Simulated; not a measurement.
Geometry optimisation, DFT PBEsol, scalar-relativistic, plane waves, PAW.

Input file:

```yaml
crystal:
  lattice:
    - [0.0, 5.43, 5.43]
    - [5.43, 0.0, 5.43]
    - [5.43, 5.43, 0.0]
  atoms:
    - { symbol: Si, position: [0.0, 0.0, 0.0] }
    - { symbol: Si, position: [0.125, 0.125, 0.125] }
    - { symbol: Si, position: [0.0, 0.0, 0.5] }
    - { symbol: Si, position: [0.125, 0.125, 0.625] }
    - { symbol: Si, position: [0.0, 0.5, 0.0] }
    - { symbol: Si, position: [0.125, 0.625, 0.125] }
    - { symbol: Si, position: [0.0, 0.5, 0.5] }
    - { symbol: Si, position: [0.125, 0.625, 0.625] }
    - { symbol: Si, position: [0.5, 0.0, 0.0] }
    - { symbol: Si, position: [0.625, 0.125, 0.125] }
    - { symbol: Si, position: [0.5, 0.0, 0.5] }
    - { symbol: Si, position: [0.625, 0.125, 0.625] }
    - { symbol: Si, position: [0.5, 0.5, 0.0] }
    - { symbol: Si, position: [0.625, 0.625, 0.125] }
    - { symbol: Si, position: [0.5, 0.5, 0.5] }
    - { symbol: Si, position: [0.625, 0.625, 0.625] }
    - { symbol: F, position: [0.3889938, 0.8663185, 0.3717634] }
total_charge: -1
basis:
  ecutwfc: 420.0
kpoints:
  mp_grid: { grid: [2, 2, 2] }
hamiltonian:
  xc: pbesol
  pseudopotentials: { kind: paw, paw: { folder: soft_1 } }
scf:
  occupations: { method: gaussian, width: 0.05 }
  lower_state_search: "off"
relax:
  f_tol: 0.03
  max_steps: 60
  adjacent_minimum: "off"
```

Launched with:

```bash
$ dft run input.yaml --threads 1 --pin off --max-ram 3072MiB --backend cpu --events-out ev --progress --plain --runs-dir out
```

Question: Where does it end, and by what steps?

Answer: It converged. Limits of this set-up: PAW files made for another functional, a small cell, in which the defect meets its images, a typed lattice constant that wasn't relaxed here, charged cell in a uniform background, uncorrected. After 2 steps the energy has fallen by 0.027 eV; F17 moved furthest, 0.06 Å.

```tsv
step	energy less start (eV)	largest force component (eV/Å)	accepted
0	0.0000	0.223	yes
1	-0.0243	0.072	yes
2	-0.0272	0.030	yes
```

```xyz
17
Lattice="0.0000 5.4300 5.4300 5.4300 0.0000 5.4300 5.4300 5.4300 0.0000" Properties=species:S:1:pos:R:3
Si 0.005 -0.006 0.014
Si 1.356 1.356 1.355
Si 2.726 2.703 -0.013
Si 4.073 4.074 1.356
Si 2.696 -0.006 2.706
Si 4.065 1.364 4.075
Si 5.435 2.733 2.706
Si 6.788 4.072 4.066
Si -0.003 2.719 2.716
Si 1.351 4.079 4.085
Si 2.712 5.434 2.717
Si 4.085 6.776 4.069
Si 2.695 2.734 5.446
Si 4.054 4.076 6.792
Si 5.435 5.425 5.439
Si 6.783 6.805 6.792
F 6.764 4.094 6.796
```

Whether the end is a true minimum wasn't checked by a vibrational analysis.

The run took 47 s on 1 thread of Intel(R) Xeon(R) Processor @ 2.50GHz (Skylake/Cascade Lake) (shared host), peak memory 0.56 GiB.
